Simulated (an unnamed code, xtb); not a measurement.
CH2ClFSi+: where a starting geometry ends

The starting geometry of this gas-phase doublet has its atoms placed at random.

| atom | x (Å) | y (Å) | z (Å) |
| --- | --- | --- | --- |
| C | 0.5191 | 1.4386 | 1.3148 |
| Cl | -0.7009 | 0.5133 | 0.6620 |
| F | -0.2056 | -1.5650 | -0.1401 |
| Si | 1.1617 | -0.3971 | -0.4890 |
| H | -1.4736 | -0.3981 | 0.1779 |
| H | 1.0514 | -0.1840 | 0.9293 |

One run relaxed it with r2SCAN-D4/def2-SVP. What is a likely outcome?

It ends as a structure with F3 bridging H5 and Si4, given below by its coordinates. Contacts that open: Cl2–Si4 (2.37 → 3.17 Å), Cl2–H5 (1.29 → 2.03 Å), Si4–H6 (1.44 → 2.65 Å). Contacts that close: C1–Si4 (2.65 → 1.88 Å), C1–H6 (1.75 → 1.10 Å), F3–H5 (1.75 → 0.98 Å).

The energy falls by 9.02 eV over 30 steps:

```tsv
step	E − E(last) (eV)
1	9.022
4	3.681
7	2.744
11	1.040
14	0.445
17	0.300
20	0.190
24	0.064
27	0.002
30	0.000
```

Final geometry (Å):

| atom | x (Å) | y (Å) | z (Å) |
| --- | --- | --- | --- |
| C | 0.5992 | 0.4120 | 0.9740 |
| Cl | -1.0711 | 0.6901 | 1.1840 |
| F | -0.5194 | -1.2131 | -0.7934 |
| Si | 1.3166 | -0.8024 | -0.2699 |
| H | -1.1896 | -0.7036 | -0.2900 |
| H | 1.2163 | 1.0248 | 1.6501 |

From the same start GFN2-xTB ends elsewhere, differing in Cl2–H5 (1.29 against 2.03 Å here), F3–H5 (2.60 against 0.98 Å here).

From so rough a start the end depends on the optimiser's path, so another program may land elsewhere. The end wasn't checked by frequencies. Open shells are spin-unrestricted. Run with the unnamed code, 110 s on 1 thread of Intel(R) Xeon(R) 6975P-C (Granite Rapids), with other jobs on the host.
